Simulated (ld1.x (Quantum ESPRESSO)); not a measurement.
**Logarithmic derivatives: radon (Rn), ultrasoft**

ld1.x (Quantum ESPRESSO) 7.5 input, shortened:

```
&input
   title='Rn', zed=86., rel=1, dft='PZ', iswitch=3,
   config='[Xe] 4f14 5d10 6s2 6p6'
 /
 &inputp
   pseudotype=3, tm=.true., lloc=-1, rcloc=1.45,
   nlcc=.false.,
   which_augfun='PSQ', rmatch_augfun_nc=.true.
 /
6
6S  1  0   2.00   0.00  1.80  1.95  0.0
6S  1  0   0.00  -0.70  1.80  1.95  0.0
6P  2  1   6.00   0.00  1.70  1.80  0.0
6P  2  1   0.00  -0.20  1.70  1.80  0.0
5D  3  2  10.00   0.00  1.55  1.85  0.0
5D  3  2   0.00   0.80  1.55  1.85  0.0
 &test
   configts(1)='5d10 6s2 6p6'
 /
```

The phase is arctan(r·u′/u) with u = r·R(r), unwrapped; energies in Ry, scanned from -5 to 5 Ry. A pole is an energy at which the radial function vanishes at the test radius. The pseudo phase is shifted by a multiple of π to meet the all-electron one at the reference energy, and phase errors are pseudo minus all-electron; the curves can meet again beyond the range given. Levels narrower than the energy grid can be missing from the lists of poles.

```tsv
channel	radius (bohr)	reference energy (Ry)	poles, all-electron	poles, pseudo	unbroken range about the reference energy with phases within 0.05 rad	phase error 1 Ry above the reference energy (rad)
s	2.15	-1.63	0.50	0.50	the whole range	-0.000
p	2.15	-0.58	3.12	3.12	the whole range	-0.000
d	2.15	-3.41	-3.21	-3.21	the whole range	-0.001
```

Note: ghost states, extra bound levels that the all-electron valence spectrum of the same l lacks: s at -170.3 eV, p at -78.4 eV. A true bound ghost makes a file unfit for plane-wave use.

Phases in the s channel:

```json
{"E (Ry)": "-5.00", "all-electron": "1.270", "pseudo": "1.270"}
{"E (Ry)": "-4.48", "all-electron": "1.229", "pseudo": "1.228"}
{"E (Ry)": "-3.96", "all-electron": "1.167", "pseudo": "1.167"}
{"E (Ry)": "-3.44", "all-electron": "1.062", "pseudo": "1.062"}
{"E (Ry)": "-2.92", "all-electron": "0.852", "pseudo": "0.851"}
{"E (Ry)": "-2.40", "all-electron": "0.315", "pseudo": "0.314"}
{"E (Ry)": "-1.88", "all-electron": "-0.649", "pseudo": "-0.649"}
{"E (Ry)": "-1.36", "all-electron": "-1.165", "pseudo": "-1.165"}
{"E (Ry)": "-0.84", "all-electron": "-1.371", "pseudo": "-1.371"}
{"E (Ry)": "-0.32", "all-electron": "-1.477", "pseudo": "-1.477"}
{"E (Ry)": "0.20", "all-electron": "-1.542", "pseudo": "-1.542"}
{"E (Ry)": "0.72", "all-electron": "-1.589", "pseudo": "-1.589"}
{"E (Ry)": "1.24", "all-electron": "-1.627", "pseudo": "-1.627"}
{"E (Ry)": "1.76", "all-electron": "-1.660", "pseudo": "-1.661"}
{"E (Ry)": "2.28", "all-electron": "-1.692", "pseudo": "-1.693"}
{"E (Ry)": "2.80", "all-electron": "-1.725", "pseudo": "-1.726"}
{"E (Ry)": "3.32", "all-electron": "-1.762", "pseudo": "-1.764"}
{"E (Ry)": "3.84", "all-electron": "-1.806", "pseudo": "-1.811"}
{"E (Ry)": "4.36", "all-electron": "-1.863", "pseudo": "-1.873"}
{"E (Ry)": "4.88", "all-electron": "-1.945", "pseudo": "-1.966"}
```

Run time: the run behind this took 3.1 s (wall time) on one thread (processor not recorded).
